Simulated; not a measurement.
Reactions of `C[NH][ZnH]`.

Gas-phase electronic energies from the program, PBE0-D4/def2-TZVP geometries. CCSD(T)/CBS is the MP2 limit (def2-TZVPP, def2-QZVPP) plus CCSD(T) − MP2 in def2-TZVPP, frozen cores. This one scheme is used for every species. Functionals use def2-TZVPP. Elements past krypton have def2 core potentials. For Ga, Ge, Se, Zr outer-core shells are correlated without core-valence functions, which leaves a few kJ/mol of doubt a bond. Scalar relativity is left out up to krypton. Each species was taken in one conformer, which may not be the lowest.

```
                                                                             reaction  B2PLYP (kJ/mol)  PBE0-D4 (kJ/mol)  MP2/CBS(def2) (kJ/mol)  ωB97M-V (kJ/mol)  CCSD(T)/CBS(def2) (kJ/mol)
                                       `C[NH][ZnH]` + `CNC` → `C[N](C)[ZnH]` + CH₃NH₂                3                 2                       2                 4                           3
                                           `C[NH][ZnH]` + NH₃ → `[NH2][ZnH]` + CH₃NH₂               -6                -5                      -5                -6                          -6
                              `C[NH][ZnH]` + `[SH][GaH2]` → `[ZnH][S][GaH2]` + CH₃NH₂              -90               -99                     -98               -94                         -98
                                        `C[NH][ZnH]` + `NCF` → `FC[NH][ZnH]` + CH₃NH₂               -6                -6                      -6                -7                          -8
                               `C[NH][ZnH]` + `C[SiH2]O` → `C[SiH2][O][ZnH]` + CH₃NH₂              -64               -60                     -63               -62                         -65
      `C[NH][ZnH]` + `[CH3][GeH]([OH])[SeH]` → `C[O][GeH]([CH3])[SeH]` + `[NH2][ZnH]`               10                10                      10                 8                           8
                                       `C[NH][ZnH]` + `BNC` → `B[N](C)[ZnH]` + CH₃NH₂               -3                -5                      -5                -4                          -6
`C[NH][ZnH]` + `[OH][Zr]([OH])([OH])[SH]` → `C[O][Zr]([OH])([OH])[SH]` + `[NH2][ZnH]`               -7                -3                      -3                -3                          -4
```

Largest T1 diagnostic: 0.017, for `[OH][Zr]([OH])([OH])[SH]`.

Wall-clock times of runs on species here (4 to 13 atoms): PBE0-D4/def2-TZVPP single point (18 runs), 0.46 to 15 s each on 2 to 4 threads, plus one NVIDIA H100 GPU for one of the runs; wB97M-V/def2-TZVPP single point (18 runs), 1.9 to 35 s each on 2 to 4 threads, plus one NVIDIA H100 GPU for one of the runs; CCSD(T)/def2-TZVPP single point (11 runs), 1.6 s to 4.5 min each on 2 to 4 threads, plus one NVIDIA H100 GPU for 2 of the runs; PBE0-D4/def2-TZVP vibrational analysis (14 runs), 7.5 s to 3.4 min each on 2 to 4 threads, plus one NVIDIA H100 GPU for 2 of the runs. They ran on various AMD EPYC, Arm Neoverse and Intel Xeon processors (where recorded). Some hosts and some GPUs were shared, so the times are rough. The program was a development build.
